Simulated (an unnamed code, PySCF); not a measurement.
In(Et)(OH)2 (C2H7InO2), SMILES C[CH2][In]([OH])[OH]. Atoms are numbered in the order given.

```xyz
12

In     0.1530     0.1140     0.2251
C     -0.3883    -1.6213    -0.9715
C     -1.4273    -1.3596    -2.0607
H     -0.7327    -2.3756    -0.2468
H      0.5611    -1.9918    -1.3886
H     -1.0818    -0.6107    -2.7916
H     -2.3809    -0.9960    -1.6450
H     -1.6514    -2.2819    -2.6247
O      1.5017     0.0419     1.7132
H      1.6036     0.9129     2.1231
O     -0.5280     2.0129     0.1057
H     -1.1868     2.1370    -0.5911
```
Charge 0, spin multiplicity 1.

Geometry optimised at B3LYP-D3(BJ)/def2-SVP. The structure was generated by enumeration; whether it is a known compound was not checked. The def2 effective core potentials stand for the cores of In; spin–orbit coupling is left out. Other conformers were not sampled.

Two levels are set side by side: PBE-D3(BJ)/def2-SVP (unnamed code) and B3LYP-D3(BJ)/def2-SVP (unnamed code). Each level has its own optimised geometry; the coordinates shown are those of the second. Frequencies come from the Hessian of PySCF at each geometry. Differences are taken from unrounded values.

| quantity | B3LYP-D3(BJ) |
|---|---|
| mean bond length (Å) | 1.380 |
| bond In1–C2 (Å) | 2.176 |
| bond In1–O9 (Å) | 2.010 |
| bond In1–O11 (Å) | 2.021 |
| bond C2–C3 (Å) | 1.528 |
| bond C2–H4 (Å) | 1.101 |
| bond C2–H5 (Å) | 1.101 |
| bond C3–H6 (Å) | 1.102 |
| bond C3–H7 (Å) | 1.102 |
| bond C3–H8 (Å) | 1.104 |
| bond O9–H10 (Å) | 0.968 |
| bond O11–H12 (Å) | 0.967 |
| highest harmonic wavenumber (cm⁻¹) | 3828 |
| mean harmonic wavenumber (cm⁻¹) | 1315 |
| zero-point energy (kcal/mol) | 56.42 |

**Question.** What does PBE-D3(BJ) give, and how far is it from B3LYP-D3(BJ)? (An estimate is asked for; the answer gives what the named calculation found.)

**Answer.** 
```
quantity                            PBE-D3(BJ)  PBE-D3(BJ) minus B3LYP-D3(BJ)
----------------------------------  ----------  -----------------------------
mean bond length (Å)                     1.389                          0.009
bond In1–C2 (Å)                          2.181                          0.005
bond In1–O9 (Å)                          2.025                          0.016
bond In1–O11 (Å)                         2.038                          0.017
bond C2–C3 (Å)                           1.527                          0.000
bond C2–H4 (Å)                           1.109                          0.008
bond C2–H5 (Å)                           1.109                          0.008
bond C3–H6 (Å)                           1.109                          0.007
bond C3–H7 (Å)                           1.109                          0.007
bond C3–H8 (Å)                           1.112                          0.008
bond O9–H10 (Å)                          0.977                          0.009
bond O11–H12 (Å)                         0.976                          0.010
highest harmonic wavenumber (cm⁻¹)        3710                           -118
mean harmonic wavenumber (cm⁻¹)           1282                            -33
zero-point energy (kcal/mol)             54.98                          -1.44
```

Exact exchange shortens and stiffens bonds; PBE has none. Differences between two approximate levels are no errors against the true value.
